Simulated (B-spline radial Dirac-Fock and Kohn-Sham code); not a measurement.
**No⁷³⁺: eigenvalues, ΔSCF and the reference**

System: the No⁷³⁺ ion in the configuration [Ar] 3d10 4s1.

The density-functional columns are spherical, spin-unpolarised Dirac-Kohn-Sham results without Breit or QED terms: −ε is minus the orbital energy of the initial state and ΔSCF the difference of two total energies. The reference in the last column comes from ΔSCF Dirac-Fock with Breit, self-energy and vacuum polarisation, finite nucleus, configuration average. All numbers are from a B-spline atomic structure program, in eV; a selection of levels is shown. For the 1s level of heavy atoms much of the gap between ΔSCF and the reference is the Breit and QED part, -1062.2 eV here; for other levels the error of the functional can be larger.

| level | LDA −ε | LDA ΔSCF | Dirac-Fock |
| --- | --- | --- | --- |
| 1s | 154551.5 | 155526.1 | 154446.6 |
| 2s | 34123.8 | 34352.5 | 34339.7 |
| 2p1/2 | 33279.4 | 33570.5 | 33396.6 |
| 2p3/2 | 26760.6 | 26981.3 | 26951.2 |
| 3p1/2 | 11966.3 | 12066.7 | 12075.0 |
| 3p3/2 | 10351.4 | 10437.9 | 10464.6 |
| 3d3/2 | 9776.3 | 9877.1 | 9862.4 |
| 3d5/2 | 9463.7 | 9560.2 | 9555.2 |
| 4s | 6186.0 | 6231.5 | 6208.6 |

For the outermost level NIST gives 6210 ± 90 eV (theoretical); the differences from it are LDA −ε -24.03, LDA ΔSCF +21.48, Dirac-Fock -1.42 eV.

Values without a named source are computed, but for edge energies of neutral atoms, which are taken from tables.
